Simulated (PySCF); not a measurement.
Mass spectrum arithmetic for `CSc1ccc(OC(F)F)cc1`

Species: `CSC1=CC=C(OC(F)F)C=C1`.

Calculated from tabulated atomic weights, isotope masses and abundances; no fragmentation.

Question: Find the molar and monoisotopic masses of C8H8F2OS.

Answer: For C8H8F2OS, with standard atomic weights, 8 × 12.011 + 1 × 32.060 + 1 × 15.999 + 2 × 18.998 + 8 × 1.008 = 190.207 g/mol. From the most abundant isotopes (12C, 32S, 16O, 19F, 1H), 8 × 12.000000 + 1 × 31.972071 + 1 × 15.994915 + 2 × 18.998403 + 8 × 1.007825 = 190.0264 u.

Question: What cluster does the molecular ion M+• show when like nominal masses merge?

Answer: 
```
nominal mass  m/z (centroid)  relative intensity
         190        190.0258               100.0
         191        191.0289                 9.6
         192        192.0228                 5.1
         193        193.0256                 0.4
```

Lines under 0.1 % of the tallest are left out. One electron mass, 0.00055 u, is taken off.

Question: Elemental analysis, calculated?

Answer: C 50.52 %, S 16.86 %, O 8.41 %, F 19.98 %, H 4.24 %.

Question: Which singly substituted isotopologues are there?

Answer: Intensity in % of the monoisotopic species:

| isotope | mass shift (u) | m/z | intensity (%) |
| --- | --- | --- | --- |
| 33S | +0.99939 | 191.0252 | 0.80 |
| 13C | +1.00335 | 191.0292 | 8.65 |
| 17O | +1.00422 | 191.0301 | 0.04 |
| 2H | +1.00628 | 191.0321 | 0.09 |
| 34S | +1.99580 | 192.0216 | 4.52 |
| 18O | +2.00425 | 192.0301 | 0.21 |
| 36S | +3.99501 | 194.0209 | 0.02 |

Species under 0.02 % are left out.

Question: Double-bond equivalents and nitrogen rule?

Answer: (2 × 8 + 2 + 0 − 10)/2 = 4; the structure has 1 ring and 3 π bonds. The nominal mass 190 is even, with 0 nitrogens, as the rule says.

Question: Protons, neutrons, electrons, and exact less nominal mass of the monoisotopic species?

Answer: 98 protons, 92 neutrons and 98 electrons; 190.0264 − 190 = +0.0264 u.

Question: What share of all molecules is the monoisotopic species?

Answer: 0.9893^8 × 0.9493 × 0.99757 × 1^2 × 0.999885^8 = 86.81 %.

Run time: the PBE0-D3(BJ)/def2-SVP geometry optimisation behind this (20 atoms in its input) took 6.9 min (wall time) on one thread of Arm Neoverse V1, with a peak memory of 0.94 GiB. The host was shared with other jobs, which can slow a run.
